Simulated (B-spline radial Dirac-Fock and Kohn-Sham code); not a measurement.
Binding energies of Cf⁸⁸⁺

System: the Cf⁸⁸⁺ ion, [He] 2s2 2p6; nuclear rms radius 5.8435 fm (A = 251).

Input file task.json (cfg lists n, l and occupation; rrms is the nuclear radius in fm):

```json
{"items": [{
  "Z": 98,
  "q": 88,
  "cfg": [[1, 0, 2], [2, 0, 2], [2, 1, 6]],
  "A": 251,
  "rrms": 5.8435,
  "do": ["binding"]
}]}
```

Run with: `python xray_run.py task.json out`

Model: ΔSCF Dirac-Fock with Breit, self-energy and vacuum polarisation, finite nucleus, configuration average. Program: a radial finite-basis atomic code. No correlation. Energies are counted from the vacuum level.

All terms are in eV, carry their sign (relaxation lowers the binding energy) and add up to the binding energy; ⟨r⟩ is the mean radius of the orbital in the initial state.

```
subshell  −ε (Koopmans)  relaxation    Breit      QED  binding energy  ⟨r⟩ (bohr)
      1s       145670.3      -30.29  -567.86  -324.00        144748.1       0.012
      2s        35292.9       -3.45   -70.02   -58.26         35161.2       0.050
   2p1/2        34534.0       -6.07  -120.37    -7.75         34399.8       0.040
   2p3/2        29093.0       -3.14   -55.76    -9.26         29024.8       0.051
```

For the deepest level, K (1s), the Breit terms make up -0.392 % of the binding energy, QED -0.224 % and orbital relaxation -0.021 %.

Spin-orbit splittings: 2p 5375.0 eV.

Going to the tabulated ground configuration of the next ion removes an electron from L3 (2p3/2), computed at 29024.8 eV. NIST lists 29000 ± 300 eV as the ionisation energy of this species (theoretical), -24.81 eV from the computed value, within the stated uncertainty.
